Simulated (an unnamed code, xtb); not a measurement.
**Two isomers of C6H5ClF+**

We compare X, `FC1=CC=C[C+](Cl)C1`, a singlet, with Y, `FC1=CC=C[C@H](Cl)[CH+]1`, a singlet. Both are isolated ions in the gas phase, relaxed with PBE-D3(BJ)/def2-SVP.

X (Å):

```yaml
atoms:
  - { symbol: C, position_ang: [-0.6579, -1.4122, -1.1540] }
  - { symbol: C, position_ang: [0.3352, -1.3332, -0.1980] }
  - { symbol: C, position_ang: [0.4707, -0.1163, 0.5076] }
  - { symbol: C, position_ang: [-0.3478, 1.0164, 0.2910] }
  - { symbol: C, position_ang: [-1.3507, 0.9537, -0.6663] }
  - { symbol: C, position_ang: [-1.5721, -0.2864, -1.4649] }
  - { symbol: Cl, position_ang: [-2.3655, 2.2744, -0.9731] }
  - { symbol: F, position_ang: [-0.8455, -2.5046, -1.8474] }
  - { symbol: H, position_ang: [0.9902, -2.1938, -0.0019] }
  - { symbol: H, position_ang: [1.2612, -0.0449, 1.2728] }
  - { symbol: H, position_ang: [-0.1934, 1.9358, 0.8730] }
  - { symbol: H, position_ang: [-2.6293, -0.6329, -1.3541] }
  - { symbol: H, position_ang: [-1.5062, -0.0559, -2.5571] }
```

Y (Å):

```yaml
atoms:
  - { symbol: C, position_ang: [-1.8881, -0.6143, 0.1452] }
  - { symbol: C, position_ang: [-0.6767, -0.8084, 0.8586] }
  - { symbol: C, position_ang: [0.5675, -0.4112, 0.3228] }
  - { symbol: C, position_ang: [0.6245, 0.2063, -0.9181] }
  - { symbol: C, position_ang: [-0.6032, 0.3520, -1.7192] }
  - { symbol: C, position_ang: [-1.8903, 0.0057, -1.0957] }
  - { symbol: Cl, position_ang: [-0.6337, 1.6714, -2.8979] }
  - { symbol: F, position_ang: [-3.0209, -0.9919, 0.7030] }
  - { symbol: H, position_ang: [-0.7337, -1.2850, 1.8514] }
  - { symbol: H, position_ang: [1.4872, -0.5744, 0.9044] }
  - { symbol: H, position_ang: [1.5754, 0.5302, -1.3700] }
  - { symbol: H, position_ang: [-0.4532, -0.6026, -2.3398] }
  - { symbol: H, position_ang: [-2.8281, 0.1844, -1.6453] }
```

Task: Estimate which is lower in electronic energy at CCSD(T)/def2-SVP + ΔMP2/def2-TZVPP, and by roughly how much.

Result: The CCSD(T)/def2-SVP + ΔMP2/def2-TZVPP calculation puts structure X lower, by 81.3 kJ/mol.

How the difference moves with the method:

| level | geometry | E(Y) − E(X) (kJ/mol) | departure from the last row (kJ/mol) | job, with rough time for the two |
| --- | --- | --- | --- | --- |
| GFN2-xTB | GFN2-xTB | +96.2 | +14.9 | optimisation |
| HF/STO-3G | GFN2-xTB | +99.3 | +18.0 | single point, 0.44 s |
| r2SCAN-D4/def2-SVP | GFN2-xTB | +102.1 | +20.8 | single point, 4.4 s |
| PBE-D3(BJ)/def2-SVP | PBE-D3(BJ)/def2-SVP | +96.0 | +14.7 | optimisation, 22 s |
| HF/def2-SVP | PBE-D3(BJ)/def2-SVP | +90.0 | +8.7 | part of the CCSD(T) run |
| MP2/def2-SVP | PBE-D3(BJ)/def2-SVP | +90.1 | +8.9 | part of the CCSD(T) run |
| CCSD(T)/def2-SVP | PBE-D3(BJ)/def2-SVP | +86.9 | +5.6 | single point |
| CCSD(T)/def2-SVP + ΔMP2/def2-TZVPP | PBE-D3(BJ)/def2-SVP | +81.3 |  | single point, 82 s |

As drawn, both hold the same kinds of bond in the same numbers.

The levels shown agree on the order. The largest departure from CCSD(T)/def2-SVP + ΔMP2/def2-TZVPP is that of r2SCAN-D4/def2-SVP, 20.8 kJ/mol. The last row adds to CCSD(T) the change of the MP2 difference between the two basis sets, here −5.6 kJ/mol.

With thermal terms from frequencies at re-optimised GFN2-xTB minima (ideal gas, soft modes damped towards free rotors, one conformer each, 298.15 K, 1 atm): on the last row, ΔE + ΔZPE = +76.8, ΔH = +77.0, ΔG = +76.5 kJ/mol.

The correlated steps freeze 12 core orbitals. Mirror images aren't counted in ΔG. Programs: unnamed code, xtb 6.7.1; the last row on 4 threads of Arm Neoverse V1 on a shared host.

Wall time of the runs with 13 atoms in the input: unnamed code (10 runs), 0.22 to 31 s each. They ran on 4 threads of Arm Neoverse V1. Each time covers all that its run computed. The machines were shared, so the times are rough. The unnamed code was a development build.
